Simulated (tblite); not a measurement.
Compound: C5H7O2S (doublet state).
Z-matrix (Å and degrees, GFN2-xTB geometry), rows numbered from 1:
```
C 
C   1  1.5152
C   2  1.4743  1  115.35
C   3  1.3815  2  116.75  1   134.71
C   4  1.3668  3  116.80  2    -5.40
S   5  1.7826  4  108.22  3    -6.31
O   6  1.4375  2  111.02  1   107.47
O   6  1.4382  2  110.38  1   -24.13
H   1  1.0874  2  109.27  3   -62.62
H   1  1.0886  2  111.00  3    57.96
H   1  1.0867  2  110.05  3   178.72
H   2  1.0931  1  111.50  3  -128.94
H   3  1.0770  2  120.69  1   -43.05
H   4  1.0801  3  120.88  2   175.88
H   5  1.0690  4  128.38  3   177.59
```

Method: GFN2-xTB as coded in tblite; computed harmonic values from a numerical Hessian at the method's own geometry, unscaled. Against measured fundamentals such values can be off by several per cent, at times by over 20. One conformer, not necessarily the lowest. Open shells enter through the occupations alone, without spin polarisation, and single modes of such species can be off by tens of per cent.

Harmonic wavenumbers (cm⁻¹): 48.6, 135.2, 182.3, 217.7, 231.4, 367.1, 394.9, 425.3, 484.5, 520.9, 586.5, 603.9, 647.1, 686.8, 788.2, 887.9, 937.7, 964.6, 1009.0, 1065.4, 1086.1, 1119.1, 1133.0, 1167.6, 1222.5, 1244.0, 1267.5, 1397.3, 1414.8, 1424.7, 1468.5, 1485.5, 2922.2, 3022.7, 3048.8, 3054.3, 3077.2, 3110.6, 3182.7.

A = 2407, B = 2093, C = 1464 MHz; mass 131.017 u (most abundant isotopes); point group C1, symmetry number 1; spin multiplicity 2.

**Question.** Zero-point energy?

**Answer.** ½Σν̃ = 24017 cm⁻¹ = 287.31 kJ/mol.

**Question.** What is S at 298.15 K and 1 bar for an ideal gas of classical rigid rotors and harmonic oscillators?

**Answer.** Translation 169.66, rotation 117.85, vibration 87.54, spin (R ln 2) 5.76: S = 380.8 J/(mol K).

**Question.** And Cp and H(298.15 K) − H(0)?

**Answer.** Cp = 137.59 J/(mol K), of which vibrations give 104.33 (their classical limit is 39 R = 324.3); H(298.15 K) − H(0) = 24.53 kJ/mol without the zero-point energy, 14.61 from vibrations.

**Question.** Blend soft modes into free rotors: weight 1/[1 + (100 cm⁻¹/ν̃)⁴] for the oscillator and the rest for a rotor with moment μB/(μ + B), μ = h/(8π²ν), B = 10⁻⁴⁴ kg m². What vibrational entropy results?

**Answer.** 82.14 J/(mol K) in place of 87.54, which changes −T·S at 298.15 K by +1.61 kJ/mol.

**Question.** Which modes carry the vibrational entropy at 298.15 K?

**Answer.** 48.6 cm⁻¹: 20.39; 135.2 cm⁻¹: 12.01; 182.3 cm⁻¹: 9.64; 217.7 cm⁻¹: 8.28; 231.4 cm⁻¹: 7.82; 367.1 cm⁻¹: 4.57 J/(mol K); the other 33 give 24.83 together.

**Question.** How do the functions run with temperature in this model?

**Answer.** 
```tsv
T (K)	S (J/(mol K))	Cp (J/(mol K))	H − H(0) (kJ/mol)	G − H(0) (kJ/mol)	ln q(vib)
150	307.5	81.9	8.26	-37.87	1.84
250	358.2	119.7	18.33	-71.22	3.69
400	426.2	172.4	40.36	-130.14	6.68
600	506.4	222.8	80.26	-223.61	10.75
900	606.2	268.0	154.52	-391.05	16.57
```

q(vib) and H(0) count from the zero-point level.

**Question.** What must be added to the electronic energy to get the Gibbs energy at 298.15 K and 1 bar?

**Answer.** ZPE + [H(298.15 K) − H(0)] − T·S = 287.31 + 24.53 − 113.54 = 198.30 kJ/mol.

Hindered rotation and anharmonicity are outside this model. Other conformers, if any are populated, would add a mixing term that is left out. The structure is chiral; the term R ln 2 for an equal mix with its mirror image is left out.

On an Arm Neoverse V2 with one thread, on a shared host, this took 0.41 s of wall time. The figure is for the frequency step alone.
